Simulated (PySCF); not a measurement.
**Calculated NMR data**

Computational details: PBE0/pcSseg-1 with gauge-including orbitals, GFN2-xTB structure, in PySCF 2.14.0 with density-fitted response routines (single conformer, non-relativistic Hamiltonian, one averaged value for each set of equivalent atoms, isolated molecule).

Scale: ¹H (σref 31.72), ¹³C (σref 186.93) vs TMS (reference shieldings calculated alike). Splittings of carbon signals by F and P are missing where no couplings were computed. Where no couplings were computed, multiplicities follow the n + 1 count of equivalent neighbours, and m marks all less simple cases (inequivalent or close neighbours, rings, F or P nearby). Shifts are as computed. Against solution values, carbons near 30 ppm lie about +3 ppm off and those near 130 ppm about +5 ppm. Of 1211 compounds with measured shifts, 218 miss one by over three times the rms of a fit or turn the order of signals round; such compounds aren't used in these exercises.

**1.** SMILES C=C/P=C(/[SiH3])C(C)(C)C, C7H15PSi. ¹H NMR (400 MHz, computed): δ 7.27 (m, 1H), 6.08 (m, 1H), 5.60 (m, 1H), 4.56 (m, 3H), 1.43 (s, 9H). ¹³C{¹H} NMR (computed): δ 231.5, 159.3, 130.7, 45.8, 34.5.

**2.** `Cl[Si@H](C#C)[C@@H](C)OC`, C5H9ClOSi. ¹H NMR (400 MHz, computed): δ 5.14 (m, 1H), 3.50 (s, 3H), 3.25 (m, 1H), 2.13 (d, 1H), 1.45 (d, 3H). ¹³C{¹H} NMR (computed): δ 105.4 (CH), 87.7 (C), 77.9 (CH), 59.7 (CH3), 16.7 (CH3).

Time and hardware: of two timed runs behind this (PBE0/pcSseg-1 NMR shielding; inputs of 17 to 24 atoms), the shorter took 33 s of wall time and the longer 44 s, on one thread of Arm Neoverse V2 or Intel Xeon 6975P-C. The hosts were shared with other jobs, which can slow a run.
